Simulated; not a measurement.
Neutral lead, 82 electrons, occupied as [Hg] 6p2 (the NIST ground configuration). Method: scalar-relativistic Kohn-Sham, r2SCAN, spin-polarised, spherical densities, finite nucleus; open shells are filled with parallel spins first (spin-orbit coupling, left out, can overturn this in heavy ions); meta-GGA in the generalised Kohn-Sham scheme; Fermi nuclear charge, rms radius 5.5012 fm; computed with a radial shooting solver on a logarithmic mesh with Libxc functionals.

Local quantities along the radius. ELF = 1/(1 + alpha^2) is the electron localisation function; alpha = (tau - tau_W)/tau_unif compares the Pauli kinetic energy density with that of the uniform gas (summed over spins); s = |grad rho|/(2 (3 pi^2)^(1/3) rho^(4/3)) is the reduced gradient; -r V(r) is the screened charge that the Kohn-Sham potential of spin up presents (atomic units); r v_xc is r times the local exchange-correlation potential of spin up (hartree bohr, multiplicative part alone). tau is taken from the large components.

r (bohr)     ELF    alpha       s  -r V(r)   r v_xc
0.0008349  1.000  0.02149  0.9974    81.61  -0.1441
0.001141   0.999  0.02337  0.8516    81.45  -0.1693
0.001558   0.999  0.02637  0.7459    81.22  -0.2029
0.002129   0.999  0.03121  0.6734    80.91  -0.2458
0.002885   0.998  0.03900  0.6301    80.51  -0.2973
0.003941   0.997  0.05298  0.6109    79.95  -0.3603
0.005385   0.994  0.07959  0.6164    79.20  -0.4324
0.007356   0.982   0.1356  0.6464    78.22  -0.5126
0.01005    0.933   0.2671  0.6963    76.94  -0.6004
0.01373    0.743   0.5888  0.7338    75.25  -0.6406
0.01876    0.417    1.182  0.6530    72.98  -0.5694
0.02562    0.351    1.359  0.4035    70.33  -0.7005
0.03501    0.589   0.8359  0.2798    67.06  -0.9029
0.04744    0.742   0.5892  0.3613    63.12   -1.060
0.06481    0.585   0.8416  0.4763    58.23   -1.073
0.08855    0.347    1.371  0.3388    52.47  -0.9833
0.121      0.596   0.8232  0.2157    46.41   -1.392
0.1653     0.687   0.6747  0.4069    39.57   -1.486
0.2258     0.305    1.509  0.4178    32.28   -1.245
0.3084     0.550   0.9045  0.1554    25.38   -1.629
0.4214     0.705   0.6468  0.3823    18.80   -1.771
0.5757     0.387    1.258  0.5796    13.18   -1.372
0.7802     0.437    1.134  0.3703    9.159   -1.411
1.066      0.663   0.7135  0.4883    5.936   -1.455
1.456      0.482    1.037  0.7265    3.585   -1.224
1.989      0.365    1.319  0.8579    2.255   -1.117
2.718      0.516   0.9688   1.011    1.527   -1.064
3.713      0.591   0.8313   1.460    1.079  -0.9386
5.072      0.368    1.311   2.623   0.5796  -0.5520
6.929      0.071    3.626   5.973   0.2313  -0.2284
9.467      0.003    17.80   18.05   0.1371  -0.1370

On this mesh the ELF has minima near r = 0.022, 0.089, 0.23, 0.67, 2.0 bohr, which separate the shells, and maxima near 0.047 (0.74), 0.14 (0.71), 0.42 (0.71), 1.1 (0.66), 3.7 (0.59).

Self-consistent cycle (total energy in hartree, residual of the potential): 1: -20871.04437, 8e+00; 2: -20876.68605, 4e+00; 3: -20878.16563, 1e+00; 4: -20878.51344, 2e-01; 5: -20878.52802, 2e-02; 6: -20878.53453, 8e-04; 7: -20878.53457, 4e-04; 8: -20878.53456, 4e-04; 9: -20878.53456, 1e-04; 10: -20878.53456, 5e-06.

Run time: the run behind this needed 0.35 s on one thread of Arm Neoverse N1. The host was shared with other jobs.
